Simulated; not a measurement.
Ga2(mu-OiPr)2(Me)4 (C10H26Ga2O2), SMILES CC(C)[O][Ga]([CH3])[CH3].CC(C)[O][Ga]([CH3])[CH3] (of the two monomers; the molecule is their bridged dimer), neutral, multiplicity 1. Atoms are numbered in the order given.

```xyz
40

Ga     1.4121    -0.5634     0.1911
Ga    -1.4105     0.5845     0.1271
O      0.4714     1.1645     0.1080
C      1.0273     2.4426    -0.1725
C      0.2334     3.5186     0.5605
C      1.0891     2.6851    -1.6787
H      2.0593     2.4438     0.2276
H     -0.8015     3.5614     0.1805
H      0.6857     4.5117     0.4144
H      0.1947     3.3037     1.6384
H      1.6558     1.8850    -2.1773
H      0.0747     2.7021    -2.1076
H      1.5761     3.6474    -1.9036
C      2.2486    -0.7195     1.9777
H      2.6836    -1.7185     2.1404
H      1.4935    -0.5373     2.7579
H      3.0560     0.0207     2.1020
C      2.1894    -1.0051    -1.5792
H      2.4898    -2.0642    -1.6318
H      3.0864    -0.3981    -1.7843
H      1.4544    -0.8153    -2.3764
O     -0.4695    -1.1393     0.2710
C     -1.0271    -2.4434     0.1728
C     -0.2244    -3.4102     1.0365
C     -1.1050    -2.8883    -1.2858
H     -2.0548    -2.3897     0.5805
H      0.8064    -3.5047     0.6547
H     -0.6772    -4.4137     1.0316
H     -0.1742    -3.0509     2.0747
H     -1.6779    -2.1632    -1.8823
H     -0.0953    -2.9640    -1.7194
H     -1.5934    -3.8720    -1.3725
C     -2.2285     0.9835     1.8843
H     -3.0340     0.2677     2.1169
H     -2.6627     1.9956     1.9136
H     -1.4652     0.9092     2.6742
C     -2.2065     0.7810    -1.6787
H     -1.4796     0.4837    -2.4502
H     -2.5082     1.8233    -1.8721
H     -3.1052     0.1524    -1.7898
```
Charge 0, spin multiplicity 1.

Geometry optimised at B3LYP-D3(BJ)/def2-SVP. The values are those of a single conformer.

Two levels are set side by side: PBE-D3(BJ)/def2-SVP and B3LYP-D3(BJ)/def2-SVP. Each level has its own optimised geometry; the coordinates shown are those of the second. Differences are taken from unrounded values.

```tsv
quantity	B3LYP-D3(BJ)	PBE-D3(BJ)	PBE-D3(BJ) minus B3LYP-D3(BJ)
mean bond length (Å)	1.335	1.342	0.007
bond Ga1–O3 (Å)	1.969	1.984	0.015
bond Ga1–C14 (Å)	1.979	1.980	0.001
bond Ga1–C18 (Å)	1.983	1.986	0.002
bond Ga1–O22 (Å)	1.969	1.983	0.014
bond Ga2–O3 (Å)	1.969	1.983	0.014
bond Ga2–O22 (Å)	1.969	1.984	0.015
bond Ga2–C33 (Å)	1.979	1.980	0.001
bond Ga2–C37 (Å)	1.983	1.986	0.002
bond O3–C4 (Å)	1.422	1.427	0.005
bond C4–C5 (Å)	1.525	1.528	0.003
bond C4–C6 (Å)	1.527	1.530	0.003
bond O22–C23 (Å)	1.422	1.427	0.005
bond C23–C24 (Å)	1.525	1.528	0.003
bond C23–C25 (Å)	1.527	1.530	0.003
bond C4–H7 (Å)	1.107	1.116	0.009
bond C5–H8 (Å)	1.103	1.111	0.008
```

GGA bonds tend to be longer and softer than those of functionals with exact exchange. Differences between two approximate levels are no errors against the true value.
